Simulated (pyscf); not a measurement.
Hydrogen shift: O=Ta(OH)(Cl)–Cl → O=Ta(OH)(Cl)–Cl

Gas phase, singlet surface, charge 0. Bonds broken: O1–H6. Bonds formed: O3–H6. Structures and frequencies: ωB97X-D3(BJ)/def2-SVP in PySCF.

Transition state (Å):

```xyz
6

O     -0.0330    -0.3019     1.4282
Ta     0.1951     0.1218    -0.2954
O      1.2415     1.4345     0.3241
Cl    -1.7351     0.8999    -1.2901
Cl     1.3643    -1.4836    -1.4689
H      0.7694     0.7444     1.3476
```

One imaginary mode, 1981i cm⁻¹; descent along it reached the two sides named.

```tsv
bond	change	reactant side (Å)	saddle	product side
O1–H6	breaks	0.963	1.321	3.2
O3–H6	forms	3.2	1.322	0.963
```

Electronic energies relative to the reactant's lowest minimum found (eV):

```csv
level,barrier,reaction energy,reverse barrier
ωB97X-D3(BJ)/def2-TZVP,2.07,0.00,2.07
PBE/def2-TZVP,1.75,0.00,1.75
r²SCAN/def2-TZVP,1.89,0.00,1.89
B3LYP-D3(BJ)/def2-TZVP,2.03,0.00,2.03
PBE0-D3(BJ)/def2-TZVP,1.94,0.00,1.94
M06-2X/def2-TZVP,2.08,0.00,2.08
ωB97M-D3(BJ)/def2-TZVP,2.07,0.00,2.07
HF/def2-TZVP,2.65,0.00,2.65
```

With ωB97M-D3(BJ)/def2-TZVP energies and thermal terms (ideal gas, 1 atm, RRHO with modes under 100 cm⁻¹ raised to 100, one conformer, R ln 2 for chiral ones without a mode under 150 cm⁻¹), in eV:

```
T (K)   ΔH‡   ΔG‡    ΔH    ΔG
-----  ----  ----  ----  ----
298    1.95  2.00  0.00  0.00
600    1.92  2.07  0.00  0.00
900    1.90  2.14  0.00  0.00
1200   1.88  2.23  0.00  0.00
```

At the saddle there is also a short H–Ta contact that neither side keeps, since the hydrogen passes between two oxygens bound to the same Ta; the contact alone doesn't show that Ta assists the step. This is the saddle that the search found; another between the same sides may lie lower. Elements past Kr carry the def2 core potentials, without spin-orbit coupling.
